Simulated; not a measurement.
# One elementary step

Start structure (Si4NH12F, singlet), relaxed at PBE0-D4/def2-TZVP:

Si1  (-0.057, 0.052, 0.671)
Si2  (2.185, -0.162, 0.025)
Si3  (-1.343, 0.823, -1.130)
Si4  (-0.176, 1.584, 2.445)
F5  (-0.601, -1.373, 1.235)
H6  (0.249, -2.353, -2.029)
N7  (-0.637, -2.063, -1.635)
H8  (2.617, 1.153, -0.526)
H9  (3.067, -0.505, 1.173)
H10  (2.368, -1.197, -1.030)
H11  (-1.679, 2.258, -0.871)
H12  (-0.605, 0.778, -2.418)
H13  (-2.629, 0.085, -1.226)
H14  (-1.585, 1.821, 2.864)
H15  (0.602, 1.127, 3.628)
H16  (0.399, 2.873, 1.968)
H17  (-0.819, -2.641, -0.823)
H18  (-1.355, -2.259, -2.321)
(Å)

The step: Si₄H₉F ([F][Si]([SiH3])([SiH3])[SiH3]) + NH₃ → Si₃NH₈F ([NH2][Si]([F])([SiH3])[SiH3]) + SiH₄; bonds formed: Si1–N7, Si2–H6; bonds broken: Si1–Si2, H6–N7. Basis: def2-TZVPP and def2-QZVPP; cores frozen in the correlated methods. Extrapolation: Hartree–Fock as exp(−7.88 √X), correlation as X^−2.97. Energies below are by CCSD(T) at an estimated basis limit (MP2 extrapolated from triple and quadruple zeta, plus CCSD(T) − MP2 in triple zeta).

Problem. What are the electronic barrier and the energy of the step, from the start structure to the end structure? (To be estimated.)

Solution. By the calculation: Barrier 36.09 kcal/mol; step energy -11.56 kcal/mol (downhill); reverse barrier, their difference, 47.65 kcal/mol. Barrier and step energy count from the start structure, the reverse barrier from the end structure.

The saddle point: One imaginary mode of 970i cm⁻¹.
| pair | start (Å) | saddle (Å) | end (Å) |
| --- | --- | --- | --- |
| Si1–N7 | 3.18 | 1.84 | 1.70 |
| Si2–H6 | 3.57 | 2.00 | 1.48 |
| Si1–Si2 | 2.34 | 3.26 | 4.72 |
| H6–N7 | 1.01 | 1.20 | 3.11 |

Zero-point energy (harmonic, PBE0-D4): ZPE is 72.17 kcal/mol at the start and 69.48 kcal/mol at the saddle, so the barrier goes from 36.09 to 33.41 kcal/mol.

No T1 diagnostic of these runs exceeds 0.014.

Labels in which every atom is bracketed show which atoms are joined, not bond orders.

For scale, one of the runs: CCSD(T)/def2-TZVPP, 398 basis functions, launched by `dft run in.yaml --threads 4 --pin off --events-out ev --progress --plain --max-ram 66560MiB --backend cuda --devices 0, --max-vram 37GiB`. Time: 18 s of wall clock on 4 CPU threads of an AMD EPYC 7R13 and a share of one NVIDIA H100; the host was shared. Peak host memory: 1.6 GiB.
